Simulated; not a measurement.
The numbers below are computed, except where a source is named.
Ho44+, 23 electrons, occupied as [Ne] 3s2 3p5 3d6 (not the ground configuration). Code: a radial shooting solver on a logarithmic mesh with Libxc functionals. Model: scalar-relativistic Kohn-Sham, RPBE, spin-unpolarised, spherical densities, point nucleus.

Normalised radial functions P(r) = r R(r), r in bohr:

```
   r/bohr * 3p, o 4s (the largest magnitude, 2.39, reaches the edge; | marks zero, & curves that meet)
 0.002775                             *   o
 0.003104                             |*  o
   0.0035                             |*  o
 0.003946                             |*   o
 0.004449                             |*   o
 0.005016                             |*   o
 0.005656                             |*   o
 0.006377                             | *   o
  0.00719                             | *   o
 0.008042                             |  *  o
 0.009067                             |  *  o
  0.01022                             |   * o
  0.01153                             |   * o
    0.013                             |    &
  0.01465                             |    o*
  0.01652                             |   o  *
  0.01863                             |  o    *
  0.02083                             | o      *
  0.02349                             |o         *
  0.02649                            o|           *
  0.02986                           o |            *
  0.03367                         o   |              *
  0.03796                       o     |               *
   0.0428                      o      |               *
  0.04826                    o        |               *
  0.05398                    o        |              *
  0.06086                    o        |             *
  0.06862                     o       |          *
  0.07737                       o     |       *
  0.08724                         o   |  *
  0.09836                           * o
   0.1109                     *       |   o
    0.125               *             |       o
   0.1399          *                  |          o
   0.1577      *                      |            o
   0.1778   *                         |            o
   0.2005  *                          |          o
    0.226   *                         |     o
   0.2548      *                      o
   0.2873          *           o      |
    0.324              *o             |
   0.3624          o       *          |
   0.4086        o             *      |
   0.4606        o                *   |
   0.5194           o               * |
   0.5856                o           *|
   0.6603                    o        *
   0.7444                        o    *
   0.8394                          o  *
   0.9388                            o*
    1.059                             &
    1.193                             &
    1.346                             &
```

3p: eigenvalue -3913.8 eV, 1 radial node at r = 0.0943 bohr, <r> = 0.216 bohr, 90 % of the charge inside 0.321 bohr. 4s (empty): eigenvalue -2144.0 eV, 3 radial nodes at r = 0.0250, 0.0985, 0.254 bohr, <r> = 0.425 bohr, 90 % of the charge inside 0.598 bohr.

Run time: the run behind this took 0.12 s of wall time on one thread (processor not recorded).
